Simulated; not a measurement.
Results of a calculation; reference values are marked as such.
All-electron atom: neutral mercury in [Xe] 4f14 5d8 6s2 5f2 (not the ground configuration).

Code: a radial shooting solver on a logarithmic mesh with Libxc functionals. Model: scalar-relativistic Kohn-Sham, SCAN, spin-polarised, spherical densities, finite nucleus; open shells are filled with parallel spins first (spin-orbit coupling, left out, can overturn this in heavy ions); meta-GGA in the generalised Kohn-Sham scheme; Fermi nuclear charge, rms radius 5.4648 fm.

Energy parts (Ry):
total: -39239.1288
kinetic: 44025.5176
electron-nucleus: -97613.4020
Hartree: 15090.5334
exchange-correlation: -741.7777

Orbitals (lengths in bohr, moments of r in powers of bohr; r(max) is where P^2 peaks):
orbital  occ.  eigenvalue (Ry)      <r^2>   r(max)       <r^4>
1s up       1        -6119.375  0.0003810  0.01022   3.999e-07
1s down     1        -6119.375  0.0003810  0.01022   3.999e-07
2s up       1        -1088.047   0.005792  0.05910  0.00005821
2s down     1        -1088.037   0.005792  0.05910  0.00005821
2p up       3        -938.3774   0.004898  0.04906  0.00004764
2p down     3        -938.3677   0.004898  0.04906  0.00004764
3s up       1        -260.3736    0.03727   0.1665    0.002094
3s down     1        -260.3691    0.03727   0.1665    0.002094
3p up       3        -216.8851    0.03845   0.1662    0.002318
3p down     3        -216.8795    0.03845   0.1662    0.002318
3d up       5        -170.9929    0.03192   0.1357    0.001788
3d down     5        -170.9830    0.03192   0.1357    0.001788
4s up       1        -58.97485     0.1796   0.3758     0.04649
4s down     1        -58.95587     0.1796   0.3758     0.04648
4p up       3        -44.65094     0.2052   0.3956     0.06223
4p down     3        -44.63369     0.2052   0.3956     0.06217
4d up       5        -27.58113     0.2326   0.4027     0.08569
4d down     5        -27.56227     0.2325   0.4028     0.08541
4f up       7         -8.73422     0.2809   0.3670      0.1593
4f down     7         -8.71203     0.2796   0.3670      0.1569
5s up       1        -10.47093     0.9098   0.8270       1.193
5s down     1        -10.30863     0.9019   0.8240       1.177
5p up       3         -6.60392      1.195   0.9280       2.129
5p down     3         -6.42365      1.197   0.9247       2.155
5d up       5         -2.18806      2.186    1.133       8.119
5d down     3         -2.05384      2.254    1.135       8.735
5f up       2         -0.04441      129.3    9.104       26510
6s up       1         -1.53259      5.757    2.018       48.84
6s down     1         -1.51587      5.721    2.000       48.35

The highest occupied level is 5f up at -0.604 eV. The electron density at the nucleus is 2.5e+06 e/bohr^3 (large components only). The spin density at the nucleus is -28.33 e/bohr^3 (1s -0.43, 2s -0.54, 3s -0.08, 4s 3.65, 5s -28.05, 6s -2.88). Summed over all electrons, <r^2> = 305.3 bohr^2, which gives a Langevin (diamagnetic) susceptibility term of -242 x 10^-6 cm^3/mol.

Empty levels of this run are not shown, since the potential may be unsettled where no density lies.

Time and hardware: the calculation behind this took 0.4 s of wall time on one thread (processor not recorded).
